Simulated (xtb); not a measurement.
C38H30, SMILES c1ccc(C(c2ccccc2)(c2ccccc2)C(c2ccccc2)(c2ccccc2)c2ccccc2)cc1. All values are semi-empirical tight-binding results from xtb (GFN2-xTB unless named), good for trends rather than for accurate numbers. Geometry: GFN2-xTB. The values are those of a single conformer.

The geometry has at least one imaginary mode, so it is a saddle point at that level.

Computed properties:
The point group as xtb finds it is S6 and the orbital gap comes out as 3.83 eV. The dipole moment comes out as 0.00 D. The static polarisability (D4 model) comes out as 404.2 bohr³ and the solvation energy, GFN2-xTB/ALPB(water) is -2.8 kcal/mol. The solvation energy, GFN2-xTB/ALPB(benzene) comes out as -24.2 kcal/mol.

Give the IR lines (harmonic; lines under 4 % of the strongest left out, lines within 3 cm⁻¹ merged). (The exact figures need the calculation; the answer reports its results.)

ν (cm⁻¹): 679 (w), 735 (w), 755 (w), 1224 (w), 1474 (w), 1597 (w), 3078 (s), 3091 (vs), 3119 (m), 3161 (w) (against the strongest line: vs over 80 %, s over 45 %, m over 15 %, w over 4 %, vw less)
